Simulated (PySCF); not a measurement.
Structure problem from calculated spectra and properties.

Formula: C3H10Si2.

* Triplet: lowest triplet excitation (Tamm–Dancoff): 4.04 eV [TDA CAM-B3LYP/def2-SVPD]
* Polarisability: 94.9 au [CAM-B3LYP/def2-SVPD]
* NMR, other nuclei: isotropic shieldings of nuclei other than C and H, by class: 402 (1 Si), 420 (1 Si) ppm [GIAO KT2/pcSseg-2]
* Rotational structure: rotational constants A, B, C: 8.164, 1.112, 1.008 GHz [PBE0-D3(BJ)/def2-SVP]
* UV, strongest line: among the 10 lowest singlet transitions: S2 at 6.71 eV (185 nm, f = 0.615) [TDDFT CAM-B3LYP/def2-SVPD]
* Dipole: 0.75 D [CAM-B3LYP/def2-SVPD]
* 1H NMR: chemical shifts (computed TMS as zero) by class: 7.21 (1 H), 6.71 (1 H), 4.46 (2 H), 4.28 (3 H), 0.24 (3 H) ppm [GIAO KT2/pcSseg-2]
* XPS: Si2p3/2 106.4, Si2p3/2 106.6, C1s 290.0, C1s 290.1, C1s 290.3, Si1s 1846.1, Si1s 1846.4 eV [ΔSCF SCAN, pcX-2 on the ionised atom, pcseg-1 elsewhere, spin-free X2C, 2p3/2 from a spin–orbit splitting computed afterwards within the 2p shell]
* UV, first state: lowest singlet excitation: 5.89 eV (210 nm, f = 0.000) [TDDFT CAM-B3LYP/def2-SVPD]
* 13C NMR: chemical shifts (computed TMS as zero) by class: 154.6 (1 C), 143.7 (1 C), -11.1 (1 C) ppm [GIAO KT2/pcSseg-2]

Electronic properties: PySCF, gas phase, density fitting. Levels stand in brackets. The structure is a single PBE0-D3(BJ)/def2-SVP conformer in the gas phase; no vibrational or solvent corrections. NMR classes are plain means over equivalent atoms (diastereotopic ones count apart unless rotation or inversion swaps them), as if these changed places fast.

Problem. Give a SMILES that accounts for the data.

Solution. Numbering: `[CH3:1][SiH2:2]/[CH:3]=[CH:4]/[SiH3:5]`. Its formula, C3H10Si2, gives 1 degree of unsaturation: 0 rings and 1 π bond in the structure found. 3 carbons fall into 3 classes; from least to most shielded: alkene CH carbon [C3] (154.6 ppm), alkene CH carbon [C4] (143.7 ppm), Si-methyl carbon [C1] (-11.1 ppm). Hydrogen classes from least to most shielded: 1 H on an alkene CH carbon, C3 (7.21 ppm), 1 H on an alkene CH carbon, C4 (6.71 ppm), 2 H on an SiH2 silicon, Si2 (4.46 ppm), 3 H on an SiH3 silicon, Si5 (4.28 ppm), 3 H on an Si-methyl carbon, C1 (0.24 ppm). The other shieldings belong to: 402 ppm, SiH2 silicon [Si2]; 420 ppm, SiH3 silicon [Si5]. The core levels belong to: Si2p3/2 106.4 eV, SiH2 silicon [Si2]; Si2p3/2 106.6 eV, SiH3 silicon [Si5]; C1s 290.0 eV, alkene CH carbon [C3]; C1s 290.1 eV, alkene CH carbon [C4]; C1s 290.3 eV, Si-methyl carbon [C1]; Si1s 1846.1 eV, SiH2 silicon [Si2]; Si1s 1846.4 eV, SiH3 silicon [Si5]. The optimised geometry has point group Cs and is an asymmetric top. Structure: `C[SiH2]/C=C/[SiH3]`. Computed isomers that give other values at the same levels: `C[SiH]1C[SiH2]C1` (13C chemical shifts (computed TMS as zero) by class: 1.6 (1 C), -3.3 (2 C) ppm); `CC1[SiH2]C[SiH2]1` (13C chemical shifts (computed TMS as zero) by class: 15.7 (1 C), 13.8 (1 C), -10.2 (1 C) ppm); `C1C[SiH2][SiH2]C1` (core binding energies: Si2p3/2 106.0 (×2), C1s 290.0 (×2), C1s 290.6, Si1s 1845.7 (×2) eV). The assignments are read from this structure; whether some other isomer fits the data as well wasn't checked.

Shape of the structure used: `[CH3:1][SiH2:2]/[CH:3]=[CH:4]/[SiH3:5]`: C1–Si2–C3–C4 1°.

Run times: 7 timed runs behind this (inputs of 15 atoms) took 31 s to 2.1 min of wall time each (median 70 s), on one thread of Arm Neoverse V1 or Intel Xeon Platinum 8488C (where recorded). For example: PBE0-D3(BJ)/def2-SVP geometry optimisation, 66 s; KT2/pcSseg-2 NMR shielding (3 runs), 70 s to 1.9 min each; TDDFT CAM-B3LYP/def2-SVPD, 2.1 min. This isn't a like-for-like benchmark. Some hosts were shared with other jobs.
